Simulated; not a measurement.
Reaction (cleavage of the B–B bond): `BB(C)F` + `O[SiH3]` → `CB(F)O[SiH3]` + BH₃

Computed with an electronic-structure code on PBE0-D4/def2-TZVP structures; ΔE is electronic, products minus reactants. CCSD(T)/CBS is the MP2 limit (def2-TZVPP, def2-QZVPP) plus CCSD(T) − MP2 in def2-TZVPP, frozen cores. This one scheme is used for every species. One conformer a species, not always the lowest.

```csv
species,SCS-MP2/def2-TZVPP energy (Eh)
`BB(C)F`,-190.31572
`O[SiH3]`,-366.59311
`CB(F)O[SiH3]`,-530.44937
BH₃,-26.52681
```

Task: Work out ΔE.

Result: ΔE = (-530.44937) + (-26.52681) − (-190.31572) − (-366.59311) = -0.06735 Eh = -1.83 eV. CCSD(T)/CBS gives -1.75 eV.

Largest T1 diagnostic among the species: 0.012.

From r2SCAN to r2SCAN0 (25 % exact exchange), in def2-TZVPP and without D4, ΔE moves by −0.04 eV. The D4 term adds −0.04 eV with B3LYP and −0.02 eV with PBE0; it sums over pairs of atoms, weighted by their polarisabilities, and B3LYP, whose exchange is more repulsive, gets the larger term.

B3LYP here is the variant with VWN-RPA as its local correlation; programs differ in this.

Wall-clock times of runs on species here (4 to 11 atoms): PBE0-D4/def2-TZVPP single point (4 runs), 0.45 to 2.8 s each; PBE0-D4/def2-TZVP vibrational analysis (4 runs), 3.5 s to 2 min each. They ran on 2 to 4 threads of AMD EPYC 7B13 or Arm Neoverse V1 (where recorded). Some hosts were shared with other jobs. The program was a development build.
